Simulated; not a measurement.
An input meant for cis-Mn(CN)2(en)2 (C₆H₁₆MnN₆) (charge 0, sextet; atoms displaced at random, 0.03 Å in each coordinate).

```yaml
crystal:
  periodic: [false, false, false]
  atoms:
    - {symbol: Mn, position_ang: [-0.180418, 0.035866, -0.195420]}
    - {symbol: C, position_ang: [-1.526660, -1.103579, 1.160311]}
    - {symbol: N, position_ang: [-1.989929, -1.157893, 2.212770]}
    - {symbol: C, position_ang: [1.155632, 1.048289, -1.454463]}
    - {symbol: N, position_ang: [2.187635, 1.138794, -1.995026]}
    - {symbol: N, position_ang: [-1.907162, 1.700121, -0.314534]}
    - {symbol: C, position_ang: [-1.891931, 2.324580, 1.049174]}
    - {symbol: C, position_ang: [-0.534850, 2.533901, 1.566089]}
    - {symbol: N, position_ang: [0.272653, 1.330850, 1.735742]}
    - {symbol: H, position_ang: [-1.511996, 2.319284, -1.075454]}
    - {symbol: H, position_ang: [-2.731491, 1.255583, -0.516787]}
    - {symbol: H, position_ang: [-2.393572, 3.281882, 1.049674]}
    - {symbol: H, position_ang: [-2.384251, 1.630687, 1.725167]}
    - {symbol: H, position_ang: [0.108232, 3.222774, 0.861039]}
    - {symbol: H, position_ang: [-0.530728, 3.144328, 2.587533]}
    - {symbol: H, position_ang: [-0.162478, 0.705368, 2.423450]}
    - {symbol: H, position_ang: [1.265395, 1.408053, 1.869916]}
    - {symbol: N, position_ang: [1.745099, -1.298448, 0.246070]}
    - {symbol: C, position_ang: [1.584113, -2.581683, -0.500795]}
    - {symbol: C, position_ang: [1.013968, -2.292594, -1.890616]}
    - {symbol: N, position_ang: [-0.330403, -1.684840, -1.876264]}
    - {symbol: H, position_ang: [2.439014, -0.661701, -0.217016]}
    - {symbol: H, position_ang: [1.892223, -1.451372, 1.224745]}
    - {symbol: H, position_ang: [2.585182, -3.139405, -0.602391]}
    - {symbol: H, position_ang: [0.852530, -3.238338, 0.061099]}
    - {symbol: H, position_ang: [1.663471, -1.606783, -2.476490]}
    - {symbol: H, position_ang: [0.941885, -3.333591, -2.444504]}
    - {symbol: H, position_ang: [-1.021794, -2.374597, -1.504909]}
    - {symbol: H, position_ang: [-0.130418, 0.085866, -0.145420]}
basis:
  gaussian: {orbitals: STO-3G}
magnetization: {spin_polarized: true, initial_magnetization: 5}
hamiltonian: {xc: {name: B3LYP}, dispersion: d3bjatm}
accuracy: high
scf: {lower_state_search: off}
```

```sh
$ dft run in.yaml --threads 2 --pin off --events-out ev --progress --plain --max-ram 22528MiB --backend cuda --devices 0, --max-vram 18GiB
```

Shortened log:

```
Functional definition: B3LYP
2458 factors; integrals over basis functions are off by at most 4.2e-8 eV
mean field evaluation 1: about -43783.2164 eV, gradient 3.6e1 eV
mean field evaluation 2: about -43505.4040 eV, gradient 1.7e2 eV
mean field evaluation 4: about -43789.6659 eV, gradient 1.8e1 eV
mean field evaluation 8: about -43791.7266 eV, gradient 4.1e-1 eV
mean field evaluation 16: about -43793.6939 eV, gradient 1.5e-2 eV
mean field evaluation 32: about -43793.6940 eV, gradient 1.0e-5 eV
mean field -43793.69396281 eV, -1609.3885687013 hartree, gradient 7.6e-8 eV, S^2 8.758450; 0 other end points of the search recorded, 0 dependent functions left out
reference -43793.69401860 eV, -1609.3885707516 hartree; 62, 57 occupied and 32, 37 virtual orbitals, 2458 factors
Total energy: -43795.42511653 eV, -1609.4521874272 hartree
Checks for a lower state left out: stability, starts, cluster_reference, orbital_swaps, neighbouring_geometries, increment
```

In this input one atom was put on top of another. The run converged. The result belongs to that input, not to the species as meant.

B3LYP takes the VWN-RPA correlation.

Run time: the calculation behind this (29 atoms in its input) took 7.5 s of wall time on one NVIDIA H100 GPU, with 2 threads of AMD EPYC 7R13. The host and GPU were shared with other jobs. The program was a development build.
